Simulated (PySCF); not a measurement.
Predicted microwave data (PBE0-D3(BJ)/def2-SVP geometry optimisation, gas phase (PySCF 2.14.0)) for one isomer of C8H6F2O:

- Rotational constants: A = 2136, B = 979.3, C = 763.4 MHz
- Dipole components: |μa| = 3.66 D, |μb| = 1.26 D, |μc| = 0.00 D
- Inertial defect: -90.67 u·Å²
- κ: -0.69

**Question.** Which candidate fits, each taken in the one conformer that was computed?
A. `[CH:1]#[C:2][C:3]1=[C:4]([F:5])[C:6](=[O:7])[CH2:8][CH2:9][C@H:10]1[F:11]` with C3–C4–C6–O7 178°, C4–C6–C8–C9 31°, C6–C8–C9–C10 -55°, C8–C9–C10–F11 -69°
B. `Fc1cc(F)c2c(c1)CCO2`
C. `[O:1]=[CH:2][c:3]1[cH:4][cH:5][cH:6][c:7]([CH:8]([F:9])[F:10])[cH:11]1` with O1–C2–C3–C4 -179°, C6–C7–C8–F9 58°
D. `[O:1]=[CH:2][c:3]1[cH:4][cH:5][cH:6][cH:7][c:8]1[CH:9]([F:10])[F:11]` with O1–C2–C3–C4 177°, C7–C8–C9–F10 -15°
E. `FC1(F)OCC2=CC=CC=C21`

**Answer.** E. It is FC1(F)OCc2ccccc21, an asymmetric top, point group Cs. The candidates at the same level (rigid rotor, commonest isotopes):

```
                  SMILES  A (MHz)  B (MHz)  C (MHz)  μa (D)  μb (D)  μc (D)  Δ (u·Å²)  point group           rotor
     Fc1cc(F)c2c(c1)CCO2     1765    972.7    632.1    1.73    2.53    0.02     -6.38            –  asymmetric top
        O=Cc1ccccc1C(F)F     1511     1073    674.9    4.28    0.32    0.54    -56.75           C1  asymmetric top
C#CC1=C(F)C(=O)CC[C@H]1F     1461     1087    680.2    1.63    2.45    1.74    -67.89           C1  asymmetric top
      O=Cc1cccc(C(F)F)c1     2005    668.3    550.2    0.58    2.49    0.00    -89.77           Cs  asymmetric top
       FC1(F)OCc2ccccc21     2136    979.3    763.4    3.66    1.26    0.00    -90.67           Cs  asymmetric top
```

`C#CC1=C(F)C(=O)CC[C@H]1F` has A 32 % too low; `Fc1cc(F)c2c(c1)CCO2` has A 17 % too low; `O=Cc1cccc(C(F)F)c1` has B 32 % too low; `O=Cc1ccccc1C(F)F` has A 29 % too low. In the right answer the mirror of this Cs structure is the ab plane, so μc vanishes by symmetry. No structure here is proved a minimum.

Timing: 5 timed runs behind this (PBE0-D3(BJ)/def2-SVP geometry optimisation; inputs of 17 atoms) took 67 s to 9.3 min of wall time each (median 5.7 min), on one thread of AMD EPYC 7R43 or Intel Xeon Platinum 8488C (where recorded). Some hosts were shared with other jobs, which can slow a run.
